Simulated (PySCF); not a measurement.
## Computed vibrations of [Ra(H2CO)]2+

[Ra(H2CO)]2+ (singlet). PySCF 2.14.0, RKS BP86, Ra CRENBL with ECP78, O def2-SVP, C def2-SVP, H def2-SVP; non-relativistic Hamiltonian with scalar-relativistic core potentials where named; density fitting; no spin-orbit coupling. Central differences of gradients.

```xyz
5

Ra    0.0000    0.0000   -0.3777
O     0.0000    0.0000    2.2274
C     0.0000    0.0000    3.4662
H     0.9605    0.0000    4.0392
H    -0.9605    0.0000    4.0392
```

Run from Python with OMP_NUM_THREADS=2. Where DIIS fails, smearing, a level shift and second-order steps follow.
It took 24 s on 2 threads of Intel(R) Xeon(R) Platinum 8488C (Sapphire Rapids), with other jobs on the host.

(1) What are the harmonic wavenumbers and infrared intensities?

(2) Is this a minimum?

## Answers

(1) Modes are labelled in C2v; negative numbers are unstable modes, those under 60 cm⁻¹ near the noise; a finer grid moves soft modes by up to 10 cm⁻¹.
```tsv
cm⁻¹	km/mol	symmetry
147	32.2	b2
180	34.5	b1
238	20.0	a1
1194	5.6	b1
1203	13.7	b2
1465	59.8	a1
1694	291.9	a1
2922	5.4	a1
3048	0.1	b2
```

(2) Yes. Ideal gas at 298.15 K and 1 bar: S = 299.6 J/(mol K), Cp = 58.7 J/(mol K), H − H(0 K) = 14.6 kJ/mol (rigid rotor, harmonic modes, spin degeneracy alone).
